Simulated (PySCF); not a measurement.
Isomers of CH3BO2. All species are isolated molecules in the gas phase. One relaxed conformer stands for each flexible species; it need not be the lowest. Strings in code marks are SMILES.

The T1 excitation (TDA) from two functionals at the same geometries (B3LYP-D3(BJ)/def2-TZVP), both in PySCF: PBE-D3(BJ)/def2-TZVP and TPSSh-D3(BJ)/def2-TZVP. Excitations are Tamm–Dancoff values on a coarser integration grid. The basis has no diffuse functions, so Rydberg states are missing or too high.

```json
[
 {"species": "`O=BOC`", "PBE-D3(BJ)/def2-TZVP (eV)": "6.41", "TPSSh-D3(BJ)/def2-TZVP (eV)": "6.94"},
 {"species": "`O(B)C=O` (B–O–C–O torsion 29°)", "PBE-D3(BJ)/def2-TZVP (eV)": "4.29", "TPSSh-D3(BJ)/def2-TZVP (eV)": "4.70"},
 {"species": "`B=C(O)O`", "PBE-D3(BJ)/def2-TZVP (eV)": "1.39", "TPSSh-D3(BJ)/def2-TZVP (eV)": "1.61"},
 {"species": "`BC(=O)O`", "PBE-D3(BJ)/def2-TZVP (eV)": "3.35", "TPSSh-D3(BJ)/def2-TZVP (eV)": "3.84"}
]
```

Over these rows, drawn at random from the members with no instability flagged (it was tested for open shells, ions and some series alone), PBE minus TPSSh-D3(BJ): mean -0.41 eV, from -0.53 eV to -0.22 eV.
